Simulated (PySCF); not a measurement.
# Substituent effects on chemical shifts

Parent skeleton `[CH:1]#[C:2][GeH3:3]`; one hydrogen on atom 3 is replaced by X. Hydrogens on one atom are averaged.

- PBE0-D3(BJ)/def2-SVP geometry
- PBE0/pcSseg-1 with gauge-including orbitals
- code: PySCF 2.14
- one computed conformer, no solvent model, non-relativistic, equivalent nuclei averaged

References, each an isolated molecule treated in the same way: $^{13}$C (184.41 ppm), $^{1}$H (31.27 ppm) against TMS; GeMe4 for $^{73}$Ge (1330.28 ppm).

Parent (X = H): C1 104.0, C2 81.7, Ge3 -276.5, H(C1) 2.13, H(Ge3) 4.25 ppm. Effects are Δδ = δ(X) − δ(H), positive for deshielding.

Q: Give Δδ (ppm) for X = CHO, CH2F, N=CH2, BH2, NH2, PH2, CN.

A: 
```tsv
X	SMILES	C1	C2	Ge3	H(C1)	H(Ge3)
CHO	C#[C][GeH2][CH]=O	+0.7	+0.8	+15.1	+0.24	+0.09
CH2F	C#[C][GeH2][CH2]F	+0.9	+0.6	+70.9	+0.05	+0.24
N=CH2	C#[C][GeH2][N]=C	+3.2	-0.3	+150.2	+0.30	+0.87
BH2	[BH2][GeH2][C]#C	+0.8	-0.9	-7.8	+0.01	+0.16
NH2	C#[C][GeH2][NH2]	-3.4	+7.9	+147.8	+0.05	+0.46
PH2	C#[C][GeH2][PH2]	+0.4	+5.2	+68.5	+0.21	+0.25
CN	C#[C][GeH2][C]#N	+2.6	-4.0	+30.1	+0.27	+0.49
```

Q: Which position responds most, and to which substituents?

A: Ge3: from -7.8 ppm with BH2 to +150.2 ppm with N=CH2.

Time and hardware: 8 timed runs behind this (PBE0/pcSseg-1 NMR shielding; inputs of 7 to 10 atoms) took 5.6 to 22 s of wall time each (median 15 s), on one thread of Arm Neoverse N1 or Arm Neoverse V1 (where recorded). Some hosts were shared with other jobs, which can slow a run.
